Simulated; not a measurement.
Reaction (ligand exchange at the Al–C bond): `C[CH2][Al]([OH])[Cl]` + HBr → `[OH][Al]([Cl])[Br]` + ethane

Program: an electronic-structure code. Geometries: PBE0-D4/def2-TZVP. ΔE: electronic, gas phase. CCSD(T)/CBS adds triple-zeta CCSD(T) − MP2 to the extrapolated MP2 energy (def2 sets, frozen cores). This one scheme is used for every species. Functionals use def2-TZVPP. For Br outer-core shells are correlated without core-valence functions, which leaves a few kJ/mol of doubt a bond. Scalar relativity is left out up to krypton. Each species was taken in one conformer, which may not be the lowest.

(1) Is it downhill or uphill in electronic energy at CCSD(T)/CBS, and by how much? (An estimate is asked.)

(2) What do these levels give: ωB97X-V, B2PLYP, r2SCANh, HF/def2-SVP, CCSD(T)/def2-SVP, MP2/def2-QZVPP? (Best estimate.)

Largest T1 diagnostic among the species: 0.010.

Answers

(1) The calculation gave: Downhill: ΔE = -1.69 eV.

(2) The calculation gave: ωB97X-V -1.66, B2PLYP -1.70, r2SCANh -1.72, HF/def2-SVP -1.84, CCSD(T)/def2-SVP -1.67, MP2/def2-QZVPP -1.73 eV.

Leaving LDA and LC-ωPBE aside and taking each functional with its dispersion term where it has one, the values, not all of them listed here, spread over 0.17 eV, from BHLYP-D4 to PBE-D4. LDA lies +0.08 eV from PBE without D4. From BLYP to BHLYP (50 % exact exchange), in def2-TZVPP and without D4, ΔE moves by −0.14 eV.

Wall times of runs on species here (2 to 11 atoms): LC-wPBE/def2-TZVPP single point, 0.55 s on 2 threads; BHLYP-D4/def2-TZVPP single point (4 runs), 0.4 to 7 s each on 2 to 4 threads; PBE0-D4/def2-TZVP relaxation (4 runs), 2.5 to 62 s each on 2 to 4 threads; CCSD(T)/def2-QZVPP single point (2 runs), 6.5 s to 4.8 min each on 2 threads. They ran on AMD EPYC 7R13 or Arm Neoverse V2 (where recorded). Some hosts were shared, and the program was a development build.
